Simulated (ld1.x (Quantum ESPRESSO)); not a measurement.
Pseudopotential generation for lanthanum (La): RRKJ, LDA (PZ), fully relativistic.

Input for ld1.x (Quantum ESPRESSO) 7.5:

```
&input
   title='La', zed=57., rel=2, dft='PZ', iswitch=3,
   config='[Xe] 4f0 5d1 6s1.5 6p0.5', rel_dist='average',
   nld=7, rlderiv=3.20, eminld=-5.0, emaxld=5.0, deld=0.02
 /
 &inputp
   pseudotype=2, tm=.false., rho0=0.01, lloc=3,
   nlcc=.true.,
   file_pseudopw='La.UPF', file_wfcaegen='ae.wfc', file_wfcncgen='nc.wfc', file_beta='beta', file_chi='chi'
 /
4
5S  1  0   2.00   0.00  1.90  1.90  0.0
5P  2  1   6.00   0.00  2.90  2.90  0.0
5D  3  2   1.00   0.00  2.95  2.95  0.0
4F  4  3   0.00   0.00  1.70  1.70  0.0
 &test
   configts(1)='4f0 5s2 5p6 5d1 6s1.5 6p0.5'
 /
```

Command:

```bash
ld1.x < La.in > La.out
```

The program printed (shortened: banner, matrices, multipoles, cross overlaps and the repeated all-electron block are left out):

```
[... start of the log left out ...]
      Wfc   5D  rcut= 2.950  Estimated cut-off energy=       26.73 Ry
      This function has    0 nodes for 0 < r <    2.950

       Warning: n=3, l=1 expected 1 nodes, found 2
       Setting wfc to zero for this iteration
       (This warning will only be printed once per wavefunction)

     ------------------- End of pseudopotential generation -------------------

     Computing logarithmic derivative in   3.20022
     Message from routine compute phi:
     negative determinant

      ld=  -0.190453 f2ae  0.069761 faenor  0.596242

       Warning: n=3, l=2 expected 0 nodes, found 1
       Setting wfc to zero for this iteration
       (This warning will only be printed once per wavefunction)

       Warning: n=2, l=0 expected 1 nodes, found 2
       Setting wfc to zero for this iteration
       (This warning will only be printed once per wavefunction)

       Warning: n=2, l=1 expected 0 nodes, found 1
       Setting wfc to zero for this iteration
       (This warning will only be printed once per wavefunction)

     [... 2 repeated lines left out ...]
       (This warning will only be printed once per wavefunction)

 %%%%%%%%%%%%%%%%%%%%%%%%%%%%%%%%%%%%%%%%%%%%%%%%%%%%%%%%%%%%%%%%%%%%%%%%%%%%%%
     Error in routine run_pseudo (1):
     Errors in PS-KS equation
 %%%%%%%%%%%%%%%%%%%%%%%%%%%%%%%%%%%%%%%%%%%%%%%%%%%%%%%%%%%%%%%%%%%%%%%%%%%%%%

     stopping ...
```

The run stopped because the pseudo-atom solver did not find the valence states with the expected number of nodes, which is the usual sign of a ghost state.

The run took about 1.6 s on one core of a shared server CPU.
